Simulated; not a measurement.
Spin states of C4O4Os (SMILES [O+]#[C-]->[Os](<-[C-]#[O+])(<-[C-]#[O+])<-[C-]#[O+]), each relaxed at B3LYP-D3(BJ)/def2-TZVP; lowest solutions found, singlets restricted, no spin–orbit coupling, no relativity up to Kr.
Multiplicity 1 (charge 0, multiplicity 1):
```xyz
9

Os    -0.0099    -0.0148    -0.0264
O      1.1026     1.8767    -2.1843
C      0.5749     1.1980    -1.4329
O      0.8840    -1.7800     2.3309
C      0.4338    -1.1628     1.4823
O     -0.6972    -2.3297    -1.9339
C     -0.3195    -1.5012    -1.2448
O     -1.3394     2.1733     1.6808
C     -0.7343     1.4066     1.0894
```
Multiplicity 3 (charge 0, multiplicity 3):
```xyz
9

Os    -0.0116    -0.0148    -0.0266
O      0.2139     1.9496    -2.4341
C      0.1264     1.2290    -1.5517
O     -0.0453    -1.9686     2.4000
C     -0.0377    -1.2524     1.5097
O      0.2215    -2.4346    -1.9751
C      0.1407    -1.5470    -1.2601
O     -0.4367     2.3939     1.9030
C     -0.2761     1.5109     1.1959
```

Run with an electronic-structure code.  In def2 rows elements past Kr take small-core potentials, without spin–orbit coupling.

The energy of multiplicity 3 less that of multiplicity 1 (kcal/mol) and the share of exact exchange:

```
functional          exact exchange (%)  value
------------------  ------------------  -----
PBE/def2-TZVPP                       0  30.42
PBE0/def2-TZVPP                     25  23.71
BLYP/def2-TZVPP                      0  31.34
B3LYP/def2-TZVPP                    20  26.40
BHLYP/def2-TZVPP                    50  18.07
r2SCAN/def2-TZVPP                    0  25.31
r2SCANh/def2-TZVPP                  10  23.13
```

### Question
Take the value as linear in the share of exact exchange along PBE and PBE0. Give the slope, say whether the sign turns, and set the other functionals against that line.

### Answer

Slope: (23.71 − (30.42))/2.5 = -2.69 kcal/mol for each 10 %. The line keeps its sign from 0 to 100 %. At 50 % it gives 17.0 kcal/mol. The LYP pair gives (18.07 − (31.34))/5 = -2.65 for each 10 %. BHLYP, at 50 %, lies 1.1 from the PBE line. B3LYP, at 20 %, lies 1.3 from the PBE line. r2SCAN, with none, stands -5.1 from PBE. The r2SCAN pair gives -2.19 for 10 %.
